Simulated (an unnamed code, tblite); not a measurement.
Forces on W(NMe)2(OH)2 (C₂H₈N₂O₂W) at its r2SCAN-D4/def2-SVP geometry. Total charge 0; singlet.

In the def2 sets W takes a core potential; there is no spin–orbit coupling. The xTB rows come from tblite.

GFN1-xTB (tblite), largest force 2.43 eV/Å:

```xyz
15
positions Å, forces eV/Å
C     2.383   -0.034   -0.824    0.779   -0.200   -0.444
C    -2.031   -1.332   -0.676   -0.582   -0.589   -0.423
N     1.379    0.459    0.054    0.458   -0.070   -0.114
N    -1.416   -0.318    0.106   -0.386   -0.202   -0.190
O    -0.682    2.559    0.452   -0.149   -1.246    0.054
O    -0.051    0.287    2.674    0.410    0.232   -1.164
W    -0.190    0.737    0.810   -0.416    1.608    1.768
H     2.780    0.775   -1.464   -0.114   -0.160    0.147
H     3.234   -0.448   -0.253   -0.193    0.091   -0.105
H     2.005   -0.834   -1.487   -0.028    0.156    0.159
H    -2.448   -2.130   -0.034    0.115    0.194   -0.125
H    -2.868   -0.917   -1.268    0.193   -0.075    0.140
H    -1.324   -1.804   -1.384   -0.058    0.147    0.174
H    -1.581    2.793    0.186    0.263    0.147    0.044
H     0.809    0.206    3.106   -0.292   -0.034    0.080
```

GFN2-xTB (tblite), largest force 1.08 eV/Å:

```
C 0.373 0.015 -0.085
C -0.338 -0.176 -0.088
N 0.902 -0.361 -0.480
N -0.648 -0.620 -0.608
O -0.126 0.137 -0.054
O 0.102 -0.040 0.162
W -0.145 0.556 0.614
H -0.093 -0.150 0.151
H -0.149 0.091 -0.108
H -0.042 0.144 0.152
H 0.090 0.190 -0.120
H 0.153 -0.087 0.128
H -0.039 0.145 0.165
H -0.170 0.203 -0.063
H 0.129 -0.046 0.235
```

PBE-D4/def2-TZVP (unnamed code), largest force 0.32 eV/Å:

```
C 0.125 -0.066 -0.109
C -0.080 -0.135 -0.108
N 0.197 0.037 -0.090
N -0.171 -0.131 -0.021
O 0.188 0.261 0.044
O -0.247 -0.030 0.206
W 0.009 -0.039 -0.036
H -0.025 -0.021 0.032
H -0.037 0.018 -0.008
H 0.000 0.038 0.040
H 0.025 0.047 -0.019
H 0.041 -0.008 0.033
H -0.027 0.040 0.046
H -0.189 -0.011 -0.047
H 0.192 -0.001 0.034
```

Wall time with 15 atoms in the input: PBE-D4/def2-TZVP single point in the unnamed code, 4.2 s on 4 threads, on Arm Neoverse V1. The hosts were shared with other jobs. The unnamed code was a development build.
